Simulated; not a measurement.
Coulomb parameter of the 5f shell of the plutonium ion Pu2+ in the model configuration [Rn] 5f5 7s1, as a second difference U = [E(n + 0.5) + E(n - 0.5) - 2 E(n)] / (0.5)^2 with all orbitals relaxed. "Bare": the charge of the atom changes with n. "Screened": the 7s shell takes up the change at fixed total charge, which measures U(5f,5f) + U(7s,7s) - 2 U(5f,7s). Method: Dirac Kohn-Sham, BLYP, spin-unpolarised, spherical densities, point nucleus; open shells are shared between the two j in proportion to 2j + 1; computed with a radial shooting solver on a logarithmic mesh with Libxc functionals.

case	configuration	E - E(n) (eV)
start	[Rn] 5f5 7s1	0.000
bare +0.5	[Rn] 5f5.5 7s1	-8.290
bare -0.5	[Rn] 5f4.5 7s1	11.535
screened +0.5	[Rn] 5f5.5 7s0.5	-1.297
screened -0.5	[Rn] 5f4.5 7s1.5	2.221

U(bare) = 12.978 eV, U(screened by 7s) = 3.698 eV.

Timing: 5 timed runs behind this took 0.23 to 0.24 s of wall time each (median 0.24 s), on one thread (processor not recorded).
